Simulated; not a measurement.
`CC[SiH2]F` + PH₃ → `F[SiH2]P` + `CC` at 600 K and 1 bar (ligand exchange at the Si–C bond).

Gas-phase electronic energies from the program, PBE0-D4/def2-TZVP geometries. CBS: MP2 limit from def2 TZ/QZ plus the TZ coupled-cluster correction, frozen cores. This one scheme is used for every species. One conformer a species, not always the lowest.

```tsv
species	CCSD(T)/CBS energy (Eh)	H − E (kJ/mol)	S (J/(mol·K))
`CC[SiH2]F`	-469.26003	279.5	403.5
PH₃	-342.72256	86.3	240.2
`F[SiH2]P`	-732.27050	143.4	367.9
`CC`	-79.71954	228.8	274.9
```

H − E and S are ideal-gas, rigid-rotor, harmonic terms from PBE0-D4/def2-TZVP, for one conformer and one mirror image of each species. 1 Eh = 2625.50 kJ/mol, R = 8.31446 J/(mol·K).

Problem. By hand: ΔE, ΔH, ΔS and ΔG.

Solution. ΔE = (-732.27050) + (-79.71954) − (-469.26003) − (-342.72256) = -0.00745 Eh = -19.6 kJ/mol. Δ(H − E) = 143.4 + 228.8 − 279.5 − 86.3 = 6.4, so ΔH = -13.2 kJ/mol. ΔS = 367.9 + 274.9 − 403.5 − 240.2 = -0.9 J/(mol·K). ΔG = -13.2 − 600 × (-0.9)/1000 = -12.7 kJ/mol.

Problem. By hand: the equilibrium constant, and the temperature at which ΔG would vanish if ΔH and ΔS stayed fixed.

Solution. log₁₀ K = −ΔG/(RT ln 10) = 1.1. ΔG = 0 at ΔH/ΔS = 14667 K, far beyond where these terms or the molecules hold.

The number of gas molecules stays the same, so ΔS is small and ΔH decides. A doubt of 5 kJ/mol in ΔE shifts log₁₀ K by 0.4 here. Other conformers and mirror images would add mixing entropy, several J/(mol·K) or more a flexible species. These are equilibria of isolated gas molecules and say nothing of rates. Largest T1 diagnostic: 0.013 (customary marks: 0.02 for closed shells, 0.045 for open ones).

Wall-clock times of runs on species here (4 to 11 atoms): PBE0-D4/def2-TZVP relaxation (4 runs), 2.5 to 22 s each on 2 threads, plus one NVIDIA H100 GPU for one of the runs; PBE0-D4/def2-TZVP vibrational analysis (4 runs), 8.5 s to 1.7 min each on 2 threads, plus one NVIDIA H100 GPU for one of the runs. They ran on AMD EPYC 7R13 or Arm Neoverse V1 (where recorded). Some hosts and some GPUs were shared with other jobs. The program was a development build.
